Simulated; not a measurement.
Spin states of silanone, started from a rough parent molecule geometry. Each multiplicity (1, 3) was relaxed separately, from its own PBE0/def2-TZVP geometry; that of the singlet:

```xyz
4

Si    -0.0066     0.0363    -0.0004
O     -0.2754     1.5279    -0.0183
H     -1.0702    -1.0007    -0.0096
H      1.3522    -0.5635     0.0284
```

Charge 0. Energies are electronic, without zero-point terms. Runs at multiplicity 5 are not shown (unconverged, doubtful or too high), so this orders the listed states alone. The multiplicity alone is fixed; the spatial state is the one that the search reached.

Question: Which multiplicity is lowest with frozen-core CCSD(T)/def2-TZVP (unrestricted), and by how much?

Answer: Singlet < triplet. The singlet lies lowest; the triplet follows 61.6 kcal/mol above it.

```json
[
 {"state": "singlet", "ΔE (kcal/mol)": "0.0", "<S²> of the reference": "0.00", "point group": "C2v", "bonding": "same bonds", "Hessian": "minimum"},
 {"state": "triplet", "ΔE (kcal/mol)": "61.6", "<S²> of the reference": "2.01", "point group": "Cs", "bonding": "same bonds", "Hessian": "minimum"}
]
```

- singlet: Bonds (Å): Si1–O2 1.526, Si1–H3 1.480, Si1–H4 1.480; angles (°): O2–Si1–H3 124.2, O2–Si1–H4 124.2, H3–Si1–H4 111.7.
- triplet: Bonds (Å): Si1–O2 1.673, Si1–H3 1.494, Si1–H4 1.494; angles (°): O2–Si1–H3 104.8, O2–Si1–H4 104.8, H3–Si1–H4 111.2.

singlet: The T1 diagnostic is 0.022, a warning sign for a single-reference method.
